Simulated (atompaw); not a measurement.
Logarithmic derivatives: Po (Z = 84), PAW (atompaw)

atompaw 4.2.0.5 input, output lines left out:

```
Po 84
LDA-PW scalarrelativistic loggrid 2001 logderivrange -4 5 226
6 6 5 4 0 0
6 1 4
0 0 0
c
c
c
c
c
v
c
c
c
c
v
c
c
v
c
2
2.15 1.85 1.90 2.10
y
0.55
n
y
0.05
n
y
0.8
n
custom rrkj vanderbiltortho sinc
3 0 ultrasoft
2.15
2.15
2.15
2.15
1.25
2.15
```

The phase is arctan(r·u′/u) with u = r·R(r), unwrapped; energies in Ry, scanned from -4 to 5 Ry. A pole is an energy at which the radial function vanishes at the test radius. The pseudo phase is shifted by a multiple of π to meet the all-electron one at the reference energy, and phase errors are pseudo minus all-electron; the curves can meet again beyond the range given. Levels narrower than the energy grid can be missing from the lists of poles.

Q: For each channel, where are the poles, and over which energies does the pseudopotential scatter like the atom?

A:

```csv
channel,radius (bohr),reference energy (Ry),"poles, all-electron","poles, pseudo",unbroken range about the reference energy with phases within 0.05 rad,phase error 1 Ry above the reference energy (rad)
s,2.16,-1.26,1.30,"-2.34, 1.30",above -2.3,+0.000
p,2.16,-0.43,3.83,"2.13, 4.05",below 2.1,-0.000
d,2.16,-2.45,-2.14,-2.15,below 2.0,-0.003
```

Note: ghost state, extra bound levels that the all-electron valence spectrum of the same l lacks: s at -31.9 eV. A true bound ghost makes a file unfit for plane-wave use.

Phases in the s channel:

```json
{"E (Ry)": "-4.00", "all-electron": "1.216", "pseudo": "4.356"}
{"E (Ry)": "-3.52", "all-electron": "1.157", "pseudo": "4.297"}
{"E (Ry)": "-3.04", "all-electron": "1.063", "pseudo": "4.201"}
{"E (Ry)": "-2.56", "all-electron": "0.890", "pseudo": "4.023"}
{"E (Ry)": "-2.08", "all-electron": "0.516", "pseudo": "0.521"}
{"E (Ry)": "-1.60", "all-electron": "-0.255", "pseudo": "-0.255"}
{"E (Ry)": "-1.12", "all-electron": "-0.930", "pseudo": "-0.930"}
{"E (Ry)": "-0.64", "all-electron": "-1.234", "pseudo": "-1.234"}
{"E (Ry)": "-0.16", "all-electron": "-1.382", "pseudo": "-1.382"}
{"E (Ry)": "0.32", "all-electron": "-1.468", "pseudo": "-1.468"}
{"E (Ry)": "0.80", "all-electron": "-1.526", "pseudo": "-1.526"}
{"E (Ry)": "1.28", "all-electron": "-1.569", "pseudo": "-1.569"}
{"E (Ry)": "1.76", "all-electron": "-1.604", "pseudo": "-1.604"}
{"E (Ry)": "2.24", "all-electron": "-1.634", "pseudo": "-1.634"}
{"E (Ry)": "2.72", "all-electron": "-1.663", "pseudo": "-1.663"}
{"E (Ry)": "3.20", "all-electron": "-1.691", "pseudo": "-1.691"}
{"E (Ry)": "3.68", "all-electron": "-1.721", "pseudo": "-1.721"}
{"E (Ry)": "4.16", "all-electron": "-1.754", "pseudo": "-1.755"}
{"E (Ry)": "4.64", "all-electron": "-1.794", "pseudo": "-1.796"}
```

The phases are scanned on a grid, which can step over a narrow ghost, so a range of agreement may be shorter than given.

Timing: the atompaw run behind this took 7.9 s of wall time on one thread (processor not recorded).
